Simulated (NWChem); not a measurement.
System meant: AlH$_{4}$OF; SMILES of its parts O.[AlH2][F]

Here is an NWChem input.

```
start job
memory heap 200 mb stack 900 mb global 1100 mb
geometry units angstroms noautosym nocenter noautoz
  Al     0.691948    -0.216449     0.036932
  H      1.450695    -0.322727     1.425106
  H      1.431286     0.044885    -1.352358
  F     -0.770281    -1.081226    -0.066935
  O     -0.436612     1.450195     0.134685
  H     -1.315806     1.036854     0.080629
  H     -0.361575     2.048397    -0.621035
end
basis spherical
  Al library 6-31g*
  H library 6-31g*
  F library 6-31g*
  O library 6-31g*
end
dft
  xc xtpss03 ctpss03
  iterations 150
end
property
  shielding
end
task dft property
```

End of the output:

```
 Vector   20  Occ=0.000000D+00  E= 5.654348D-02
              MO Center=  1.4D+00, -1.3D-01, -4.6D-02, r^2= 5.6D+00
   Bfn.  Coefficient  Atom+Function         Bfn.  Coefficient  Atom+Function
  ----- ------------  ---------------      ----- ------------  ---------------
    11      1.056991  1 Al px                22     -0.609480  3 H  s
    10      0.570490  1 Al s                 20     -0.505631  2 H  s
    54      0.484919  7 H  s                 52      0.441751  6 H  s
    42     -0.344987  5 O  s                  7      0.221733  1 Al px
    28      0.171659  4 F  s                 45      0.144297  5 O  pz

 center of mass
 --------------
 x =  -0.04963869 y =  -0.01020861 z =   0.04030414

 moments of inertia (a.u.)
 ------------------
         239.965240852321           3.155775216849          -3.634074640042
           3.155775216849         135.429164202206          -9.172152038187
          -3.634074640042          -9.172152038187         342.059945914644

     Multipole analysis of the density
     ---------------------------------

     L   x y z        total         alpha         beta         nuclear
     -   - - -        -----         -----         ----         -------
     0   0 0 0     -0.000000    -17.000000    -17.000000     34.000000

     1   1 0 0     -0.739767     -0.156816     -0.156816     -0.426135
     1   0 1 0      1.399358     -1.061638     -1.061638      3.522634
     1   0 0 1     -0.428357     -0.674821     -0.674821      0.921285

     2   2 0 0    -18.703668    -43.463550    -43.463550     68.223433
     2   1 1 0     -2.973301      2.130234      2.130234     -7.233768
     2   1 0 1      0.261042     -0.898026     -0.898026      2.057094
     2   0 2 0    -15.342949    -67.187167    -67.187167    119.031385
     2   0 1 1     -1.972427     -1.701919     -1.701919      1.431410
     2   0 0 2    -20.762884    -18.336272    -18.336272     15.909661

          -----------------------------------------
          Chemical Shielding Tensors (GIAO, in ppm)
          -----------------------------------------

 ------------------------------------------------------------------------
  xtpss03: d2 not coded                    0
 ------------------------------------------------------------------------
 ------------------------------------------------------------------------
  current input line :
    25: task dft property
 ------------------------------------------------------------------------
 ------------------------------------------------------------------------
 This error has not yet been assigned to a category
 ------------------------------------------------------------------------
 For more information see the NWChem manual at https://nwchemgit.github.io

0: xtpss03: d2 not coded:Received an Error in Communication
```

Question: Find the fault in this run and fix the input.

Answer: The program stopped with an error. Cause: this functional's second derivatives, which shieldings need, aren't coded here; the fix takes a hybrid GGA instead. This input runs:
```
start job
memory heap 200 mb stack 900 mb global 1100 mb
geometry units angstroms noautosym nocenter noautoz
  Al     0.691948    -0.216449     0.036932
  H      1.450695    -0.322727     1.425106
  H      1.431286     0.044885    -1.352358
  F     -0.770281    -1.081226    -0.066935
  O     -0.436612     1.450195     0.134685
  H     -1.315806     1.036854     0.080629
  H     -0.361575     2.048397    -0.621035
end
basis spherical
  * library 6-31g*
end
dft
  xc pbe0
  iterations 150
end
property
  shielding
end
task dft property
```
It converges to -419.65582 Ha (PBE0/6-31G* (spherical d), GIAO).
